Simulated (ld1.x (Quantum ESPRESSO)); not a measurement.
# Building the TM potential for dysprosium (PBE, fully relativistic).

ld1.x (Quantum ESPRESSO) 7.5 input, shortened:

```
&input
   title='Dy', zed=66., rel=2, dft='PBE', iswitch=3,
   config='[Xe] 4f9 5d1.5 5f-2 6s1.5 6p0', rel_dist='average'
 /
 &inputp
   pseudotype=2, tm=.true., lloc=3,
   nlcc=.false.
 /
4
6S  1  0   1.50   0.00  2.75  2.75  0.0
6P  2  1   0.00   0.00  4.20  4.20  0.0
5D  3  2   1.50   0.00  2.70  2.70  0.0
5F  4  3  -2.00   0.35  3.20  3.20  0.0
 &test
   configts(1)='5d1.5 6s1.5 6p0'
 /
```

Open shells are filled in proportion to 2j + 1 (rel_dist='average').

All-electron outer shells of the reference configuration (PBE, scalar-relativistic, ld1.x):

| shell | level (eV) | outermost node (bohr) | outermost maximum (bohr) |
| --- | --- | --- | --- |
| 5p | -27.83 | 0.67 | 1.31 |
| 4f | -8.47 | – | 0.53 |
| 6s | -4.04 | 1.55 | 3.31 |
| 5d | -1.92 | 0.76 | 1.94 |
| 6p | -1.24 | 1.87 | 4.59 |

(1) Estimate the cutoffs (Ry, on a coarse ladder) from which the occupation-weighted sum of valence levels, in a spherical-Bessel basis at the reference potential, stays within 10 and 1 mRy of its value at 400 Ry.

(2) What does a ghost test show?

(3) Which valence shell sets the plane-wave cutoff?

Results:

(1) 15 Ry and 21 Ry.

(2) Ghost states, extra bound levels that the all-electron valence spectrum of the same l lacks: s at -31.5 eV, p3/2 at -8.9 eV, p1/2 at -2.48 eV. A true bound ghost makes a file unfit for plane-wave use.

(3) 5d: its level needs 21 Ry to come within 1 mRy, against 10 Ry for 6s.

Its largest configuration-test error is +156 meV (5d1 6s0 6p0). 3 of 7 tests not solved or not reliable. Not counted: 5d1 6s0 6p1 (solver errors, printed error -2.0 eV); 5d0 6s2 6p1 (solver errors, printed error -3.3 eV); 5d1 6s1 6p1 (solver errors, printed error -1.6 eV).

The run behind this took 2.8 s on one thread (processor not recorded).
